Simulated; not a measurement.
Fm24+, 76 electrons, occupied as [Xe] 4f14 5d8 (the NIST ground configuration).

Calculated with a radial shooting solver on a logarithmic mesh with Libxc functionals: scalar-relativistic Kohn-Sham, exchange-only LDA, spin-polarised, spherical densities, point nucleus; open shells are filled with parallel spins first (spin-orbit coupling, left out, can overturn this in heavy ions).

Energy parts (Ry):
total: -68998.9159
kinetic: 84882.0813
electron-nucleus: -174760.8398
Hartree: 21880.6499
exchange: -1000.8073

Orbitals (lengths in bohr, moments of r in powers of bohr; r(90%) holds 90 % of the orbital's charge):
| orbital | occ. | eigenvalue (Ry) | <r^2> | r(90%) |
|---|---|---|---|---|
| 1s up | 1 | -10546.17 | 0.0002040 | 0.0224 |
| 1s down | 1 | -10546.17 | 0.0002040 | 0.0224 |
| 2s up | 1 | -2073.350 | 0.003016 | 0.0789 |
| 2s down | 1 | -2073.303 | 0.003016 | 0.0789 |
| 2p up | 3 | -1671.256 | 0.002846 | 0.0789 |
| 2p down | 3 | -1671.213 | 0.002846 | 0.0789 |
| 3s up | 1 | -569.4740 | 0.01937 | 0.191 |
| 3s down | 1 | -569.4467 | 0.01937 | 0.191 |
| 3p up | 3 | -460.1009 | 0.02161 | 0.204 |
| 3p down | 3 | -460.0724 | 0.02160 | 0.204 |
| 3d up | 5 | -378.1544 | 0.01813 | 0.193 |
| 3d down | 5 | -378.1155 | 0.01813 | 0.193 |
| 4s up | 1 | -183.1090 | 0.08746 | 0.398 |
| 4s down | 1 | -183.0611 | 0.08745 | 0.398 |
| 4p up | 3 | -147.4117 | 0.1047 | 0.438 |
| 4p down | 3 | -147.3636 | 0.1047 | 0.438 |
| 4d up | 5 | -116.1391 | 0.1126 | 0.461 |
| 4d down | 5 | -116.0836 | 0.1125 | 0.461 |
| 4f up | 7 | -84.64789 | 0.1051 | 0.461 |
| 4f down | 7 | -84.59184 | 0.1049 | 0.461 |
| 5s up | 1 | -73.32138 | 0.3380 | 0.771 |
| 5s down | 1 | -73.13291 | 0.3375 | 0.770 |
| 5p up | 3 | -61.17073 | 0.4190 | 0.861 |
| 5p down | 3 | -60.95951 | 0.4187 | 0.860 |
| 5d up | 5 | -49.52419 | 0.5079 | 0.955 |
| 5d down | 3 | -49.30723 | 0.5081 | 0.955 |

The highest occupied level is 5d down at -670.86 eV. The density falls to 0.001 e/bohr^3 at r = 1.60 bohr.

Cost: the calculation behind this took 0.32 s of wall time on one thread (processor not recorded).
